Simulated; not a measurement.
The numbers below are computed, except where a source is named.
Lv0.75+, configuration [Rn] 5f14 6d10 7s2 7p(up 2, down 1.25) (fractional occupations, a model configuration). Level of theory: scalar-relativistic Kohn-Sham, PBE, spin-polarised, spherical densities, finite nucleus; Fermi nuclear charge, rms radius 6.12 fm (estimated from 0.836 A^(1/3) + 0.57 fm) (a radial shooting solver on a logarithmic mesh with Libxc functionals).

Radial electron density D(r) = 4 pi r^2 rho(r):

r (bohr),D(r) (e/bohr),spin D(r)
0.0005977,52.81,-0.0000436
0.0006959,61.28,-0.0000497
0.0008166,71.24,-0.0000562
0.0009583,82.29,-0.0000626
0.001125,94.36,-0.0000684
0.00132,107.3,-0.0000725
0.001536,120.3,-0.0000738
0.001803,134.2,-0.0000704
0.002116,148.1,-0.0000593
0.002483,161.1,-0.0000365
0.002914,172.5,0.00000386
0.003419,181.5,0.0000700
0.00398,186.9,0.000167
0.004671,188.8,0.000318
0.005482,186.4,0.000537
0.006433,180.1,0.000846
0.007549,171.0,0.00127
0.008788,162.1,0.00179
0.01031,155.2,0.00247
0.0121,154.6,0.00325
0.0142,162.8,0.00406
0.01667,180.6,0.00476
0.0194,203.7,0.00509
0.02277,228.2,0.00485
0.02672,244.2,0.00380
0.03136,244.8,0.00200
0.0368,229.5,-0.0000275
0.04284,208.6,-0.00122
0.05027,194.7,-0.000601
0.05899,200.9,0.00231
0.06923,224.4,0.00614
0.08124,244.9,0.00789
0.09533,240.2,0.00543
0.111,210.9,0.000959
0.1302,178.2,-0.000237
0.1528,171.0,0.00569
0.1794,187.2,0.0129
0.2105,192.9,0.0110
0.245,166.3,0.00196
0.2875,118.9,0.00110
0.3374,86.57,0.0167
0.396,81.52,0.0275
0.4647,84.67,0.0127
0.541,77.45,-0.00484
0.6348,60.08,0.0123
0.745,43.54,0.0567
0.8743,32.83,0.0689
1.026,25.77,0.0230
1.194,19.95,-0.0235
1.402,14.30,0.00219
1.645,9.669,0.120
1.93,6.316,0.268
2.265,4.050,0.360
2.658,2.542,0.357
3.095,1.564,0.281
3.631,0.8581,0.175
4.262,0.4095,0.0863
5.001,0.1629,0.0336
5.869,0.05155,0.0101
6.832,0.01328,0.00240
8.017,0.002293,0.000365
9.409,0.0002697,0.0000354

D(r) has 5 maxima, at r = 0.00463, 0.0292, 0.0859, 0.201, 0.461 bohr, and minima at 0.0114, 0.0519, 0.146, 0.377 bohr, inside which lie 1.76, 10.38, 30.16, 62.73 electrons.

The run behind this took 0.45 s on one thread (processor not recorded).
